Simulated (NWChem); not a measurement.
```csv
,SMILES,formula,geometry optimised at
A,c1c[c]ccn1,"C5H4N, doublet","PBE-D3(BJ)/def2-SVP, spin-unrestricted"
B,[O]O,"HO2, doublet","PBE0/def2-SVP, spin-unrestricted"
C,[F][Ti]([F])[F],"TiF3, doublet","PBE-D3(BJ)/def2-SVP, spin-unrestricted"
D,C[S]=O,"CH3OS, doublet","B3LYP/6-31G* (spherical d), spin-unrestricted"
```

Task: Rank by dipole moment, lowest first, as NWChem gives it at PBE/6-31G*.

Result: C (0.00 D), A (0.93 D), B (2.30 D), D (2.82 D)
